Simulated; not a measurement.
def2 core potentials replace the inner electrons of Te.

B3LYP has the VWN-RPA correlation part, as in Gaussian. 

Z-matrix (Å, degrees):
```
C
H 1 1.0980
H 1 1.0990 2 109.32
C 1 1.5083 2 109.34 3 119.90
F 4 1.3417 1 112.22 2 -176.48
F 4 1.3460 5 107.28 1 -122.13
F 4 1.3494 5 107.51 6 -114.84
Te 1 2.1763 2 105.47 3 -117.07
O 8 2.0109 1 93.44 2 -39.58
H 9 0.9700 8 106.12 1 -81.27
```
Charge 0, multiplicity 1.

Q: What adiabatic ionisation energy (no zero-point term), vertical ionisation energy (Delta-SCF), HOMO, total energy, dipole moment, hole reorganisation energy (four-point), HOMO–LUMO gap and LUMO does the program with B3LYP-D3(BJ)/def2-TZVP // B3LYP-D3(BJ)/def2-SVP give?

A: 
```json
{
 "adiabatic ionisation energy (no zero-point term)": "8.39 eV",
 "vertical ionisation energy (Delta-SCF)": "8.75 eV",
 "HOMO": "-6.33 eV",
 "total_energy": "-721.1017 Ha",
 "dipole_moment": "1.46 D",
 "hole reorganisation energy (four-point)": "0.703 eV",
 "HOMO–LUMO gap": "4.08 eV",
 "LUMO": "-2.25 eV"
}
```
